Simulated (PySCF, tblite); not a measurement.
Isomers of C6H14OSi, one GFN2-xTB conformer each. Single-point energies are computed at PBE0/pcSseg-1 (PySCF, gas phase, no added dispersion term), electronic only.

Problem. Rank them by PBE0/pcSseg-1 energy, lowest first (kcal/mol).
A. `[CH3:1][CH2:2][C@@H:3]([OH:4])[C@H:5]1[CH2:6][CH2:7][SiH2:8]1` with C1–C2–C3–O4 61°, C2–C3–O4–H 61°, C2–C3–C5–C6 77°, C3–C5–C6–C7 129°, C5–C6–C7–Si8 -9°, C6–C7–Si8–C5 8°, C3–C5–Si8–C7 -128°
B. `[CH3:1][CH2:2][CH:3]([CH2:4][CH3:5])[C:6](=[O:7])[SiH3:8]` with C1–C2–C3–C4 174°, C2–C3–C4–C5 -173°, C2–C3–C6–O7 -61°
C. `[CH3:1][CH2:2][CH2:3][C@H:4]([SiH3:5])[C:6]([CH3:7])=[O:8]` with C1–C2–C3–C4 180°, C2–C3–C4–Si5 -173°, C3–C4–C6–C7 -144°
D. `[CH3:1][C@H:2]1[CH2:3][O:4][Si:5]([CH3:6])([CH3:7])[CH2:8]1` with C1–C2–C3–O4 165°, C2–C3–O4–Si5 -25°, C3–O4–Si5–C6 121°, O4–Si5–C8–C2 20°
E. `[CH3:1][CH2:2]/[CH:3]=[CH:4]\[SiH2:5][CH2:6][O:7][CH3:8]` with C1–C2–C3–C4 -107°, C3–C4–Si5–C6 170°, C4–Si5–C6–O7 60°, Si5–C6–O7–C8 179°

Solution. D (0.0), C (44.2), B (56.0), A (59.0), E (72.4).

As drawn, the lowest has an Si–O bond, which the highest lacks; the highest has a C=C bond outside aromatic rings, which the lowest lacks. GFN2-xTB itself gives, in the same order: 0.0, 24.5, 33.6, 38.9, 56.0. Both levels put the same isomer lowest; measured from each level's own lowest isomer, the values differ by up to 22.4 kcal/mol (CCC(CC)C(=O)[SiH3]: 33.6 against 56.0).

Problem. Which frontier levels, dipoles and rotational constants go with these structures?

Solution. 
```json
{"SMILES": "C[C@H]1CO[Si](C)(C)C1", "HOMO (eV, PBE0/pcSseg-1)": "-7.47", "LUMO (eV)": "1.27", "dipole (D)": "1.30", "A, B, C (MHz)": "2861, 1099, 1083"}
{"SMILES": "CCC[C@H]([SiH3])C(C)=O", "HOMO (eV, PBE0/pcSseg-1)": "-7.14", "LUMO (eV)": "-0.48", "dipole (D)": "2.67", "A, B, C (MHz)": "2023, 1072, 824.7"}
{"SMILES": "CCC(CC)C(=O)[SiH3]", "HOMO (eV, PBE0/pcSseg-1)": "-6.70", "LUMO (eV)": "-1.21", "dipole (D)": "2.29", "A, B, C (MHz)": "1552, 1464, 969.5"}
{"SMILES": "CC[C@@H](O)[C@H]1CC[SiH2]1", "HOMO (eV, PBE0/pcSseg-1)": "-7.38", "LUMO (eV)": "0.50", "dipole (D)": "1.58", "A, B, C (MHz)": "3297, 971.6, 805.0"}
{"SMILES": "CC/C=C\\[SiH2]COC", "HOMO (eV, PBE0/pcSseg-1)": "-7.33", "LUMO (eV)": "-0.13", "dipole (D)": "0.97", "A, B, C (MHz)": "4935, 598.1, 565.9"}
```

Problem. What happens when harmonic zero-point energies from GFN2-xTB frequencies are added?

Solution. 
| SMILES | ZPE (kcal/mol) | electronic (kcal/mol) | with ZPE (kcal/mol) |
| --- | --- | --- | --- |
| C[C@H]1CO[Si](C)(C)C1 | 118.8 | 0.0 | 0.0 |
| CCC[C@H]([SiH3])C(C)=O | 113.7 | 44.2 | 39.1 |
| CCC(CC)C(=O)[SiH3] | 114.0 | 56.0 | 51.3 |
| CC[C@@H](O)[C@H]1CC[SiH2]1 | 116.2 | 59.0 | 56.5 |
| CC/C=C\[SiH2]COC | 114.0 | 72.4 | 67.7 |

The zero-point energies span 5.1 kcal/mol. The order is unchanged.

Wall times with 22 atoms in the input: PBE0/pcSseg-1 NMR shielding in PySCF (5 runs), 33 to 98 s each. They ran on one thread of Arm Neoverse N1 or Arm Neoverse V2. The times give a sense of scale. The hosts were shared with other jobs.
